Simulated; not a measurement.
Ru(C5H4NH2)2 (C₁₀H₁₂N₂Ru). The state is a singlet with charge 0. Geometry PBE-D4/def2-SVP.

```tsv
atom	x (Å)	y (Å)	z (Å)
Ru1	-0.001	0.000	0.000
C2	0.410	-2.042	0.812
N3	0.976	-2.353	2.053
C4	-0.997	-1.865	0.535
C5	-1.151	-1.616	-0.883
C6	0.159	-1.587	-1.473
C7	1.127	-1.818	-0.422
H8	1.879	-2.826	1.986
H9	0.346	-2.863	2.676
H10	-1.808	-1.974	1.266
H11	-2.103	-1.484	-1.412
H12	0.387	-1.428	-2.534
H13	2.215	-1.885	-0.547
C14	-0.409	2.042	-0.812
N15	-0.972	2.354	-2.055
C16	-1.129	1.819	0.420
C17	-0.163	1.587	1.473
C18	1.148	1.615	0.886
C19	0.997	1.865	-0.532
H20	-0.339	2.861	-2.677
H21	-1.874	2.829	-1.990
H22	-2.217	1.886	0.542
H23	-0.394	1.429	2.533
H24	2.099	1.482	1.417
H25	1.811	1.972	-1.261
```

In the def2 sets Ru takes a core potential, while STO-3G treats all electrons; there is no spin–orbit coupling.

(1) Estimate the orbital energies around the gap (eV) with HF/STO-3G, LDA (SPW92)/def2-TZVP, PBE-D4/def2-SVP, PBE-D4/def2-TZVP, PBE0-D4/def2-SVP.

Answers

(1) 
```tsv
orbital	HF/STO-3G	LDA (SPW92)/def2-TZVP	PBE-D4/def2-SVP	PBE-D4/def2-TZVP	PBE0-D4/def2-SVP
HOMO−13	-12.89	-9.20	-9.01	-9.07	-10.57
HOMO−12	-12.79	-9.18	-8.92	-9.00	-10.49
HOMO−11	-12.66	-9.06	-8.84	-8.92	-10.39
HOMO−10	-12.25	-8.72	-8.55	-8.61	-10.09
HOMO−9	-12.22	-8.70	-8.54	-8.60	-10.07
HOMO−8	-10.72	-7.89	-7.58	-7.70	-9.05
HOMO−7	-10.28	-7.34	-7.01	-7.14	-8.43
HOMO−6	-7.96	-7.05	-6.76	-6.84	-7.95
HOMO−5	-7.34	-5.91	-5.55	-5.70	-6.81
HOMO−4	-6.77	-5.80	-5.49	-5.58	-6.51
HOMO−3	-6.60	-4.57	-4.19	-4.35	-5.53
HOMO−2	-5.90	-4.52	-4.18	-4.33	-5.43
HOMO−1	-4.98	-4.41	-4.08	-4.21	-5.22
HOMO	-4.92	-4.10	-3.73	-3.90	-5.06
LUMO	9.14	-0.57	-0.14	-0.33	0.94
LUMO+1	9.47	-0.48	-0.08	-0.24	0.96
LUMO+2	10.01	-0.08	0.64	0.02	1.55
LUMO+3	10.49	0.05	0.68	0.16	1.57
LUMO+4	10.57	0.26	0.75	0.50	1.67
LUMO+5	10.79	0.49	1.06	0.65	1.97
```

Time and hardware: 5 timed runs behind this (inputs of 25 atoms) took 1.7 to 15 s of wall time each (median 8.5 s), on 4 threads of Arm Neoverse V2. For example: PBE-D4/def2-SVP single point, 7 s; PBE0-D4/def2-SVP single point, 12 s; PBE-D4/def2-TZVP single point, 15 s. Launch command: `dft run in.yaml --threads 4 --pin off --events-out ev --progress --plain --max-ram 6963MiB`. The times give a sense of scale, and aren't a controlled comparison. The hosts were shared, so the times are rough. The program was a development build.
